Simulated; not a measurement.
The numbers below are computed, except where a source is named.
Polarisability of neutral einsteinium, [Rn] 5f11 7s2, at imaginary frequency. Code: a radial shooting solver on a logarithmic mesh with Libxc functionals. Model: scalar-relativistic Kohn-Sham, PBE, spin-polarised, spherical densities, finite nucleus; open shells are filled with parallel spins first (spin-orbit coupling, left out, can overturn this in heavy ions); Fermi nuclear charge, rms radius 5.85 fm (estimated from 0.836 A^(1/3) + 0.57 fm). Response by self-consistent Sternheimer equations with the Hartree and adiabatic LDA kernel, the relativistic mass of each level held fixed and spin-orbit coupling left out.

w (hartree),alpha1(iw) (bohr^3)
0.00266,122.1
0.0143,120.8
0.0360,114.5
0.0697,98.14
0.118,73.28
0.186,48.63
0.280,30.47
0.413,19.05
0.605,12.21
0.892,7.958
1.35,5.055
2.12,2.953
3.59,1.478
6.94,0.5588
17.5,0.1232

Static values: alpha1 = 122.1 bohr^3 (18.10 angstrom^3; uncoupled 218.7). C6 = 1750, triple-dipole C9 = 150200 atomic units. One-pole (London) frequency 4 C6 / (3 alpha1^2) = 0.157 hartree, against 0.134 for minus the highest occupied eigenvalue. Recommended static value: 118 bohr^3 (Schwerdtfeger and Nagle, 2023 table).

Time and hardware: the calculation behind this took 2.7 s of wall time on one thread (processor not recorded).
